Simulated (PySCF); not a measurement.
Isomers of C7H9FO, from PBE0-D3(BJ)/def2-SVP geometry optimisation, gas phase in PySCF 2.14.0. One conformer each, no zero-point energy, no frequencies.

Question: Which isomer lies lower at this level?
A. `[CH3:1][C:2]#[C:3][C@:4]1([F:5])[CH2:6][CH2:7][O:8][CH2:9]1` with C3–C4–C6–C7 -162°, C4–C6–C7–O8 38°, C6–C7–O8–C9 -24°, C7–O8–C9–C4 -1°: A = 3718, B = 873.7, C = 853.4 MHz, dipole 2.72 D
B. `[CH2:1]=[C:2]1[C:3](=[CH2:4])[C@@H:5]([O:6][CH3:7])[C@@H:8]1[F:9]` with C3–C5–O6–C7 -178°, C1–C2–C3–C4 32°, C2–C3–C5–O6 -138°, C3–C5–C8–F9 137°, C1–C2–C8–C5 157°: A = 2228, B = 1445, C = 910.2 MHz, dipole 0.49 D

Answer: A. That is `CC#C[C@]1(F)CCOC1`, 9.0 kcal/mol below the other.

```csv
SMILES,mapped SMILES,E (Eh),relative (kcal/mol),relative (kJ/mol),dipole (D)
CC#C[C@]1(F)CCOC1,[CH3:1][C:2]#[C:3][C@:4]1([F:5])[CH2:6][CH2:7][O:8][CH2:9]1,-446.33379,0.0,0.0,2.72
C=C1C(=C)[C@@H](OC)[C@@H]1F,[CH2:1]=[C:2]1[C:3](=[CH2:4])[C@@H:5]([O:6][CH3:7])[C@@H:8]1[F:9],-446.31944,9.0,37.7,0.49
```

As drawn, the lower has a C≡C bond, which the higher lacks; the higher has a four-membered ring and a C=C bond outside aromatic rings, which the lower lacks.

Of two timed runs behind this (PBE0-D3(BJ)/def2-SVP geometry optimisation; inputs of 18 atoms), the shorter needed 2.8 min of wall time and the longer 4.9 min, on one thread (processor not recorded).
